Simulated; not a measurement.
**Ligand exchange: C4H10BCl + C2H6OSi → C4H11BO + C2H5ClSi**

Species: C4H10BCl (chlorodiethylborane) `CCB(Cl)CC`, singlet; C2H6OSi `C=C[SiH2]O`, singlet; C4H11BO `CCB(O)CC`, singlet; C2H5ClSi `C=C[SiH2]Cl`, singlet. The partners trade Cl for OH: B–Cl and Si–OH bonds give way to B–OH and Si–Cl.

Shapes, held fixed at every level: PBE0-D4/def2-TZVP. Flexible molecules stand in one conformer, not always the lowest. Programs: an electronic-structure code. Electronic energies: no zero-point or thermal term.

```json
{"level": "SPW92/def2-TZVPP", "kind": "LDA", "ΔE (kJ/mol)": "-39.4", "core time (sum over the molecules)": "31 s"}
{"level": "BHLYP-D4/def2-TZVPP", "kind": "global hybrid", "ΔE (kJ/mol)": "-39.9", "core time (sum over the molecules)": "65 s"}
{"level": "PBE0-D4/def2-TZVPP", "kind": "global hybrid", "ΔE (kJ/mol)": "-41.5", "core time (sum over the molecules)": "62 s"}
{"level": "r2SCAN0-D4/def2-TZVPP", "kind": "global hybrid", "ΔE (kJ/mol)": "-38.1", "core time (sum over the molecules)": "99 s"}
{"level": "wB97M-V/def2-TZVPP", "kind": "range-separated hybrid", "ΔE (kJ/mol)": "-40.3", "core time (sum over the molecules)": "3.9 min"}
{"level": "MP2/def2-SVP", "kind": "perturbation theory", "ΔE (kJ/mol)": "-48.9", "core time (sum over the molecules)": "–"}
{"level": "MP2/def2-TZVPP", "kind": "perturbation theory", "ΔE (kJ/mol)": "-36.5", "core time (sum over the molecules)": "–"}
```

MP2/def2-TZVPP gives ΔE = -36.5 kJ/mol; the levels span -48.9 to -36.5. The median of the levels is -39.9. No measured value is set beside it here. Core time is wall time times threads, on shared x86 and Arm servers, and rough.

Run times: 31 timed runs behind this (inputs of 9 to 17 atoms) took 1.2 s to 7.4 min of wall time each (median 7.5 s), on 2 to 8 threads of Arm Neoverse V2 or Intel Xeon at 2.8 GHz (where recorded). For example: PBE0-D4/def2-TZVPP single point (4 runs, 9 to 17 atoms), 2.3 to 6 s each on 2 to 8 threads; PBE0-D4/def2-TZVP vibrational analysis (3 runs, 9 to 16 atoms), 2.8 to 7.2 min each on 2 to 4 threads. Each time covers all that its run computed. Some hosts were shared with other jobs. The program was a development build.
